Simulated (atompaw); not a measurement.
Ranking PAW (atompaw) potentials for Cf (Z = 98)

All share these settings but for the change named:

```json
{
  "Element": "californium (Cf)",
  "Generator": "atompaw 4.2.0.5",
  "Type": "PAW",
  "Functional": "PBE",
  "Relativity": "scalar-relativistic",
  "Frozen core": "[Xe] 4f14 5d10",
  "Valence charge": "20",
  "Reference configuration": "5f10 6s2 6p6 6d0.5 7s1.5 7p0",
  "Partial waves": "6s (bound); 7s (bound); 6p (bound); 7p (bound, empty); 6d (bound); 6d channel at 2.65 Ry; 5f (bound); 5f channel at 0.3 Ry",
  "Local potential": "ultrasoft scheme with l = 4 at 0.5 Ry, radius 2.70 bohr",
  "Core correction": "smooth core density matched at 2.95 bohr",
  "Augmentation charge": "besselshape compensation charge, radius 2.30 bohr; PAW radius 3.00 bohr; waves and projectors: bloechl"
}
```

Cutoff: the first of the cutoffs (Ry, on a coarse ladder) from which the occupation-weighted sum of valence levels, in a spherical-Bessel basis at the reference potential, stays within 10 and 1 mRy of its value at 400 Ry; the density cutoff is not measured.

The base gives 30 Ry.

Of 8 variants that were run, those that failed, showed a ghost or another fault, or gave nearly equal values are left out.

A variant can come out equal or close to the base.

(1) Rank these variants from softest to hardest (loose cutoff).
A. waves 6s (bound): rc 1.80 bohr; 7s (bound): rc 1.75 bohr; 6p (bound): rc 2.00 bohr; 7p (bound): rc 2.40 bohr; 6d (bound): rc 3.00 bohr; 6d channel at 2.65 Ry: rc 3.00 bohr; 5f (bound): rc 1.60 bohr; 5f channel at 0.3 Ry: rc 1.60 bohr; augmentation besselshape compensation charge, radius 2.30 bohr; PAW radius 3.00 bohr; waves and projectors: custom polynom vanderbiltortho
B. reference 5f10 6s2 6p6 6d0 7s0 7p0
C. local potential troulliermartins scheme with l = 4 at 0.5 Ry, radius 2.70 bohr

Results:

(1) B (30 Ry), C (35 Ry), A (80 Ry).

Cost: 4 timed runs behind this took 22 to 95 s of wall time each, on one thread (processor not recorded).
